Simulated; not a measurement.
C₁₂H₂₅Br (`CCCCCCCCCCCCBr`), charge 0, multiplicity 1.

(1) Give a relaxed structure at PBE0-D4/def2-TZVP. (An estimate is asked.)

## Answers

(1) The calculation gave: 
Z-matrix (Å, degrees):
```
C
C 1 1.519
H 1 1.094 2 111.1
H 1 1.094 2 111.1 3 119.5
H 1 1.092 2 111.7 3 -120.2
C 2 1.520 1 113.1 3 -59.6
H 2 1.096 1 109.6 3 178.3
H 2 1.096 1 109.7 3 62.4
C 6 1.521 2 113.1 1 -179.7
H 6 1.098 2 109.3 1 58.4
H 6 1.096 2 108.9 1 -57.0
C 9 1.522 6 114.5 2 -176.3
H 9 1.096 6 108.7 2 -54.2
H 9 1.098 6 109.2 2 60.9
C 12 1.521 9 114.5 6 -64.6
H 12 1.096 9 109.0 6 173.5
H 12 1.097 9 109.3 6 58.2
C 15 1.520 12 112.7 9 -175.7
H 15 1.097 12 108.8 9 -53.5
H 15 1.096 12 110.1 9 62.3
C 18 1.524 15 114.4 12 -175.4
H 18 1.096 15 108.8 12 -54.0
H 18 1.096 15 109.2 12 60.8
C 21 1.525 18 115.5 15 -58.5
H 21 1.096 18 108.9 15 179.0
H 21 1.096 18 108.8 15 63.8
C 24 1.520 21 113.8 18 -60.1
H 24 1.097 21 109.9 18 63.1
H 24 1.095 21 107.8 18 178.3
C 27 1.522 24 114.2 21 179.0
H 27 1.094 24 109.8 21 57.8
H 27 1.095 24 109.3 21 -58.4
C 30 1.510 27 115.8 24 58.2
H 30 1.094 27 109.7 24 -178.0
H 30 1.099 27 109.3 24 -61.6
Br 33 1.953 30 112.6 27 60.6
H 33 1.088 30 111.7 27 178.5
H 33 1.088 30 112.8 27 -58.2
```
This is one stationary point; other conformers may exist.

Wall-clock time of a run on this molecule (38 atoms): PBE0-D4/def2-TZVP relaxation, 31 s. It ran on one NVIDIA H100 GPU, with 11 threads of AMD EPYC 7R13. The host was shared, so the time is rough. The program was a development build.
